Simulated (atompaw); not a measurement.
Pseudopotential generation for Li: PAW (atompaw), LDA (PW92), scalar-relativistic.

Input for atompaw 4.2.0.5:

```
Li 3
LDA-PW scalarrelativistic loggrid 1500 logderivrange -6 5 276
2 2 0 0 0 0
2 0 0.75
2 1 0.25
0 0 0
v
v
v
2
3.00 2.80 1.95 1.70
n
y
0.6
n
y
0.4
n
custom polynom2 7 10 vanderbiltortho sinc
bessel
0.65
3.00
3.00
3.00
3.00
PWSCFOUT
UPFDX 0.0125d0 UPFXMIN -7.d0 UPFZMESH 3.d0
END
```

Command:

```bash
atompaw < Li.input > Li.log
```

Output (summary file):

```
Completed calculations for Li (AE)

 Exchange-correlation type: LDA, Perdew-Wang correlation

 Radial integration grid is logarithmic
 r0 =   2.3230853E-03 h =   6.9692560E-03   n =      1500 rmax =   8.0000000E+01

 Scalar relativistic calculation

 AEatom converged in  21 iterations
   nz     =   3.00
   delta  =       6.966195743897E-18

 All Electron Orbital energies:
  n  l      occupancy      energy
  1  0      2.0000000E+00 -3.7845575E+00
  2  0      7.5000000E-01 -2.2113763E-01
  2  1      2.5000000E-01 -9.2649861E-02

 Total energy
   Total                    :      -14.63869712995996

 ---
 Completed calculations for Li (SC)

 Exchange-correlation type: LDA, Perdew-Wang correlation

 Radial integration grid is logarithmic
 r0 =   2.3230853E-03 h =   6.9692560E-03   n =      1500 rmax =   8.0000000E+01

 Scalar relativistic calculation

 SCatom converged in   1 iterations
   nz     =   3.00
   delta  =       6.961784929908E-19

 Valence Electron Orbital energies:
  n  l      occupancy      energy
   1  0      2.0000000E+00 -3.7845575E+00
   2  0      7.5000000E-01 -2.2113763E-01
   2  1      2.5000000E-01 -9.2649861E-02

 Total energy
   Total                    :      -14.63869712998275
   Valence                  :      -14.63869712998271

 PAW parameters:
       lmax =            2
         rc =    3.0004496019213001
        irc =         1029
   rc_shape =    2.7983045030967850
    rc_vloc =    1.9605543465294681
    rc_core =    1.7051701554346115
   Vloc: truncated form - Vps(r)=A.sin(qr)/r for r<rc
   Projector type: improved polynomial pseudization + Vanderbilt ortho.
   Sinc^2 compensation charge shape zeroed at   2.7983E+00

 Number of basis functions     5
 No.   n  nodes  l      Energy         Cp coeff         Occ
  1    1    0    0   -0.3784557E+01 -0.5087822E-01  0.2000000E+01
  2    2    1    0   -0.2211376E+00  0.1202938E+02  0.7500000E+00
  3    2    0    1   -0.9264986E-01 -0.1637343E+03  0.2500000E+00
  4  999    1    1    0.6000000E+00 -0.1894629E+01  0.0000000E+00
  5  999    0    2    0.4000000E+00 -0.5007863E+02  0.0000000E+00

 Eigenvalues of overlap operator (in the basis of projectors):
    1        2.49982253E-01
    2        1.16205020E+00
    3        1.12366333E+03
    4        2.98683566E+03
    5        3.24371592E+03

 Orbital leakage outside PAW augmentation regions
   orb  is_core?  %out_of_sphere
   1 0    F           0.01
   2 0    F          67.17
   2 1    F          79.19

 Summary of PAW energies
   Total valence energy     :    -14.63846502070540
   Smooth energy            :     36.70615863578359
   One center               :    -51.34462365648898
   Smooth kinetic           :     38.30785321421882
   Vloc energy              :     -0.35074350364186
   Smooth exch-corr         :     -1.79579889874144
   One-center xc            :     -1.49187961093251
```

The run took about 0.47 s on one core of a shared server CPU.
